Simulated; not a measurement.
Family: Si29H36 with surface Si-H replaced by Si-OH. Isolated molecules, 0 K electronic values unless said otherwise. Each species was relaxed from one start; no search for lower structures was made at this level.

All values below come from PBE-D3(BJ)/def2-SVP.

```tsv
species	vertical ionisation energy (Delta-SCF) (eV)	HOMO (eV)	HOMO–LUMO gap (eV)
0 of 12 monohydride sites (Si29H36 nanodot)	7.55	-6.21	[?]
2 of 12 monohydride sites (Si29H34(OH)2 nanodot, groups spread as far apart as possible)	7.39	-5.98	3.46
4 of 12 monohydride sites (Si29H32(OH)4 nanodot, groups spread as far apart as possible)	[?]	-5.95	3.46
6 of 12 monohydride sites (Si29H30(OH)6 nanodot, groups spread as far apart as possible)	7.18	-5.70	3.01
9 of 12 monohydride sites (Si29H27(OH)9 nanodot, groups spread as far apart as possible)	7.00	-5.52	2.64
12 of 12 monohydride sites (Si29H24(OH)12 nanodot, groups spread as far apart as possible)	[?]	[?]	2.30
```

Q: Fill in the missing entries.

A: 
- 0 of 12 monohydride sites (Si29H36 nanodot), HOMO–LUMO gap (eV): 3.78
- 4 of 12 monohydride sites (Si29H32(OH)4 nanodot, groups spread as far apart as possible), vertical ionisation energy (Delta-SCF) (eV): 7.29
- 12 of 12 monohydride sites (Si29H24(OH)12 nanodot, groups spread as far apart as possible), vertical ionisation energy (Delta-SCF) (eV): 6.87
- 12 of 12 monohydride sites (Si29H24(OH)12 nanodot, groups spread as far apart as possible), HOMO (eV): -5.50
